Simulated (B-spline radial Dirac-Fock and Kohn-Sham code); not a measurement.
**X-ray scattering factor of Lr⁵¹⁺**

System: lawrencium as Lr⁵¹⁺ in the configuration 1s2 2s2 2p6 3s2 3p6 3d10 4s2 4p6 4d10 4f6.

The computed values come from a radial atomic solver: relativistic Hartree-Fock (Dirac-Fock) wave functions, averaged over the configuration. f₀ is the Fourier transform of the spherical electron density, S the Waller-Hartree incoherent function, and s = sin θ/λ.

```csv
s (Å⁻¹),f₀,S
0,52.000,0.000
0.05,51.957,0.032
0.1,51.827,0.129
0.15,51.612,0.289
0.2,51.314,0.511
0.25,50.933,0.793
0.3,50.474,1.131
0.35,49.940,1.522
0.4,49.333,1.962
0.45,48.659,2.448
0.5,47.922,2.974
0.6,46.280,4.132
0.7,44.449,5.397
0.8,42.474,6.734
0.9,40.403,8.110
1,38.279,9.497
1.1,36.145,10.872
1.2,34.038,12.221
1.4,30.035,14.794
1.6,26.462,17.180
1.8,23.419,19.386
2,20.922,21.435
2.5,16.701,25.990
3,14.255,29.796
3.5,12.465,32.874
4,10.845,35.328
5,8.038,38.964
6,6.204,41.598
```

f₀ starts at the number of electrons, 52, and has fallen to half at s ≈ 1.63 Å⁻¹. The sum of ⟨r²⟩ over the electrons is 2.351 bohr².
